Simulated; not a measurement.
The cobalt ion Co2+, 25 electrons, occupied as [Ar] 3d6 4s1 (not the ground configuration). All-electron calculation, scalar-relativistic Kohn-Sham, SCAN, spin-unpolarised, spherical densities, finite nucleus; meta-GGA in the generalised Kohn-Sham scheme; Fermi nuclear charge, rms radius 3.7875 fm. Program: a radial shooting solver on a logarithmic mesh with Libxc functionals.

Unscreened Slater integrals over Kohn-Sham orbitals (eV).

integral     value
F0(4s,4s)   10.486
F0(4s,3d)   13.125
G2(4s,3d)   1.5420
F0(4s,3p)   13.373
G1(4s,3p)  0.86937
F0(4s,3s)   13.430
G0(4s,3s)  0.62319
F0(3d,3d)   26.320
F2(3d,3d)   12.211
F4(3d,3d)   7.6040
F0(3d,3p)   28.177
F2(3d,3p)   13.356
G1(3d,3p)   16.513
G3(3d,3p)   10.036
F0(3d,3s)   28.772
G2(3d,3s)   12.569
F0(3p,3p)   30.515
F2(3p,3p)   15.305
F0(3p,3s)   31.192
G1(3p,3s)   20.703
F0(3s,3s)   31.931

Derived for the open shells (J is the average intra-shell exchange parameter used in DFT+U). 3d: Racah B = F2/49 - 5 F4/441 = 0.1630 eV, C = 35 F4/441 = 0.6035 eV, C/B = 3.70, F4/F2 = 0.623, J = (F2 + F4)/14 = 1.415 eV.

The run behind this took 0.09 s of wall time on one thread (processor not recorded).
